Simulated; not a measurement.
Reactions of C2H10GeSi (`[CH3][GeH]([CH3])[SiH3]`).

Isolated molecules relaxed with PBE0-D4/def2-TZVP; ΔE leaves out vibrations. CBS: MP2 limit from def2 TZ/QZ plus the TZ coupled-cluster correction, frozen cores. This one scheme is used for every species. Functionals use def2-TZVPP. For Br, Ge, Se outer-core shells are correlated without core-valence functions, which leaves a few kJ/mol of doubt a bond. Scalar relativity is left out up to krypton. One conformer a species, not always the lowest.

```tsv
reaction	CCSD(T)/CBS(def2) (kcal/mol)
`[CH3][GeH]([CH3])[SiH3]` + `C=C1[SiH2][Se]1` → `C=C1[Se][SiH]1[SiH3]` + `[CH3][GeH2][CH3]`	1.0
`[CH3][GeH]([CH3])[SiH3]` + `C[SiH](F)F` → `C[Si](F)(F)[SiH3]` + `[CH3][GeH2][CH3]`	?
`[CH3][GeH]([CH3])[SiH3]` + `C#C` → `C#[C][GeH]([CH3])[CH3]` + SiH₄	-3.0
`[CH3][GeH]([CH3])[SiH3]` + `[SiH3]P` → `[CH3][GeH]([SiH3])[PH2]` + `C[SiH3]`	-5.2
`[CH3][GeH]([CH3])[SiH3]` + `Cl[SiH2]Br` → `[CH3][GeH]([SiH3])[Cl]` + `C[SiH2]Br`	?
`[CH3][GeH]([CH3])[SiH3]` + `CO[SiH](N)N` → `C[O][GeH]([CH3])[SiH3]` + `C[SiH](N)N`	18.0
`[CH3][GeH]([CH3])[SiH3]` + `N[SiH](N)S` → `[CH3][GeH]([SiH3])[SH]` + `C[SiH](N)N`	1.4
`[CH3][GeH]([CH3])[SiH3]` + `ClB[SeH]` → `[SiH3][Se]BCl` + `[CH3][GeH2][CH3]`	-10.3
`[CH3][GeH]([CH3])[SiH3]` + `C#CC#CC` → `C#[C][GeH]([CH3])[CH3]` + `CC#C[SiH3]`	?
`[CH3][GeH]([CH3])[SiH3]` + `C=CCCCl` → `[CH3][GeH]([SiH3])[Cl]` + `C=CCCC`	-26.0
```

Problem. Fill in the missing values. (Estimate.)

Solution. The calculation gave: `[CH3][GeH]([CH3])[SiH3]` + `C[SiH](F)F` → `C[Si](F)(F)[SiH3]` + `[CH3][GeH2][CH3]`: +6.7 kcal/mol; `[CH3][GeH]([CH3])[SiH3]` + `Cl[SiH2]Br` → `[CH3][GeH]([SiH3])[Cl]` + `C[SiH2]Br`: -1.1 kcal/mol; `[CH3][GeH]([CH3])[SiH3]` + `C#CC#CC` → `C#[C][GeH]([CH3])[CH3]` + `CC#C[SiH3]`: -11.0 kcal/mol.

Largest T1 diagnostic: 0.013, for `C=C1[Se][SiH]1[SiH3]`.

Wall times of runs on species here (4 to 15 atoms): PBE0-D4/def2-TZVPP single point (26 runs), 0.4 to 15 s each on 2 to 4 threads, plus one NVIDIA H100 GPU for 3 of the runs; PBE0-D4/def2-TZVP vibrational analysis (18 runs), 6 s to 4.6 min each on 2 to 4 threads, plus one NVIDIA H100 GPU for one of the runs. They ran on various AMD EPYC, Arm Neoverse and Intel Xeon processors (where recorded). Some hosts and some GPUs were shared, so the times are rough. The program was a development build.
